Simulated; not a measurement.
Reactions of CH9BN2Si, SMILES `CN[SiH2]BN`.

Program: an electronic-structure code. Geometries: PBE0-D4/def2-TZVP. ΔE: electronic, gas phase. CCSD(T)/CBS is the MP2 limit (def2-TZVPP, def2-QZVPP) plus CCSD(T) − MP2 in def2-TZVPP, frozen cores. This one scheme is used for every species. DFT in def2-TZVPP. Triplets are unrestricted, without spin–orbit coupling. For As, Se outer-core shells are correlated without core-valence functions, which leaves a few kJ/mol of doubt a bond. Scalar relativity is left out up to krypton. Each species was taken in one conformer, which may not be the lowest.

```json
{"reaction": "`CN[SiH2]BN` + NH₃ → `NB[SiH2]N` + CH₃NH₂", "PBE0-D4 (eV)": "0.12", "B2PLYP (eV)": "0.09", "HF/CBS(def2) (eV)": "0.02", "CCSD(T)/CBS(def2) (eV)": "0.12"}
{"reaction": "`CN[SiH2]BN` + H–F → `NBF` + `CN[SiH3]`", "PBE0-D4 (eV)": "-1.50", "B2PLYP (eV)": "-1.70", "HF/CBS(def2) (eV)": "-1.99", "CCSD(T)/CBS(def2) (eV)": "-1.54"}
{"reaction": "`CN[SiH2]BN` + `[AsH3]` → `CN[SiH2][AsH2]` + `BN`", "PBE0-D4 (eV)": "-0.50", "B2PLYP (eV)": "-0.53", "HF/CBS(def2) (eV)": "-0.57", "CCSD(T)/CBS(def2) (eV)": "-0.53"}
{"reaction": "`CN[SiH2]BN` + HCl → `NB[SiH2]Cl` + CH₃NH₂", "PBE0-D4 (eV)": "-0.56", "B2PLYP (eV)": "-0.56", "HF/CBS(def2) (eV)": "-0.66", "CCSD(T)/CBS(def2) (eV)": "-0.54"}
{"reaction": "`CN[SiH2]BN` + CH₃NH₂ → `CN[SiH2]NC` + `BN`", "PBE0-D4 (eV)": "-0.79", "B2PLYP (eV)": "-0.91", "HF/CBS(def2) (eV)": "-1.04", "CCSD(T)/CBS(def2) (eV)": "-0.88"}
{"reaction": "`CN[SiH2]BN` + H₂Se → `NB[SiH2][SeH]` + CH₃NH₂", "PBE0-D4 (eV)": "-0.28", "B2PLYP (eV)": "-0.21", "HF/CBS(def2) (eV)": "-0.21", "CCSD(T)/CBS(def2) (eV)": "-0.24"}
{"reaction": "`CN[SiH2]BN` → `NBC(N)[SiH3]`", "PBE0-D4 (eV)": "0.35", "B2PLYP (eV)": "0.39", "HF/CBS(def2) (eV)": "0.42", "CCSD(T)/CBS(def2) (eV)": "0.36"}
{"reaction": "`CN[SiH2]BN` → `NB[SiH2]N` + `[CH2]` (triplet)", "PBE0-D4 (eV)": "4.18", "B2PLYP (eV)": "4.09", "HF/CBS(def2) (eV)": "2.66", "CCSD(T)/CBS(def2) (eV)": "4.18"}
{"reaction": "`CN[SiH2]BN` + H₂S → `CN[SiH2]S` + `BN`", "PBE0-D4 (eV)": "-0.84", "B2PLYP (eV)": "-0.90", "HF/CBS(def2) (eV)": "-1.01", "CCSD(T)/CBS(def2) (eV)": "-0.88"}
{"reaction": "`CN[SiH2]BN` → `CB[SiH](N)N`", "PBE0-D4 (eV)": "0.13", "B2PLYP (eV)": "0.11", "HF/CBS(def2) (eV)": "0.01", "CCSD(T)/CBS(def2) (eV)": "0.05"}
```

Largest T1 diagnostic: 0.013, for `NB[SiH2]N`.

Wall times of runs on species here (2 to 15 atoms): PBE0-D4/def2-TZVPP single point (20 runs), 0.15 to 5.5 s each on 2 to 4 threads; CCSD(T)/def2-QZVPP single point (9 runs), 0.75 s to 2.8 min each on 2 threads; PBE0-D4/def2-TZVP relaxation (20 runs), 0.6 to 60 s each on 2 to 4 threads; PBE0-D4/def2-TZVP vibrational analysis (17 runs), 1.2 s to 9.6 min each on 2 to 4 threads; MP2/def2-QZVPP single point (11 runs), 4.9 to 45 s each on 2 to 4 threads; CCSD(T)/def2-TZVPP single point (20 runs), 0.25 s to 19 min each on 2 to 4 threads. They ran on various AMD EPYC, Arm Neoverse and Intel Xeon processors (where recorded). Some hosts were shared, so the times are rough. The program was a development build.
